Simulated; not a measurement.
Gas-phase electronic energies from the program, PBE0-D4/def2-TZVP geometries. CBS: MP2 limit from def2 TZ/QZ plus the TZ coupled-cluster correction, frozen cores. This one scheme is used for every species. Functionals use def2-TZVPP. B3LYP here is the variant with VWN-RPA as its local correlation; programs differ in this. Each species was taken in one conformer, which may not be the lowest.

`B[S][AlH2]` + `FC[SiH2][SiH3]` → `BC(F)[SiH2][SiH3]` + `[AlH2][SH]`  (formal exchange of groups at a B–S bond)

| level | ΔE (kJ/mol) | difference from CCSD(T)/CBS |
| --- | --- | --- |
| PBE-D4 | 55.3 | -9.8 |
| r2SCAN-D4 | 57.0 | -8.1 |
| B3LYP-D4 | 61.7 | -3.4 |
| ωB97X-V | 62.5 | -2.6 |
| B2PLYP | 66.5 | 1.4 |
| PBE | 57.0 | -8.1 |
| r2SCAN | 57.6 | -7.5 |
| PBE0 | 61.0 | -4.1 |
| B3LYP | 64.2 | -0.9 |
| HF/def2-TZVPP | 76.9 | 11.8 |
| MP2/def2-TZVPP | 68.8 | 3.7 |
| SCS-MP2/def2-TZVPP | 70.4 | 5.3 |
| MP2/def2-QZVPP | 68.6 | 3.5 |
| SCS-MP2/def2-QZVPP | 70.4 | 5.3 |
| HF/CBS(def2) | 76.8 | 11.7 |
| CCSD/CBS(def2) | 66.1 | 1.0 |
| CCSD(T)/CBS | 65.1 | 0 |

Largest T1 diagnostic among the species: 0.014.

From PBE to PBE0 (25 % exact exchange), in def2-TZVPP and without D4, ΔE moves by +4.0 kJ/mol. In def2-TZVPP, CCSD(T) changes the Hartree–Fock value by −11.4 kJ/mol (the triples alone add −0.9 kJ/mol) and MP2 changes it by −8.1 kJ/mol.

CCSD(T)/CBS has its own doubt, a few kJ/mol and more with outer-core shells, so smaller differences from it don't rank the levels.

Wall-clock times of runs on species here (5 to 13 atoms): PBE-D4/def2-TZVPP single point (4 runs), 1.6 to 2.3 s each on 2 to 4 threads; CCSD(T)/def2-QZVPP single point, 59 s on 2 threads. They ran on various Arm Neoverse and Intel Xeon processors (where recorded). Some hosts were shared with other jobs. The program was a development build.
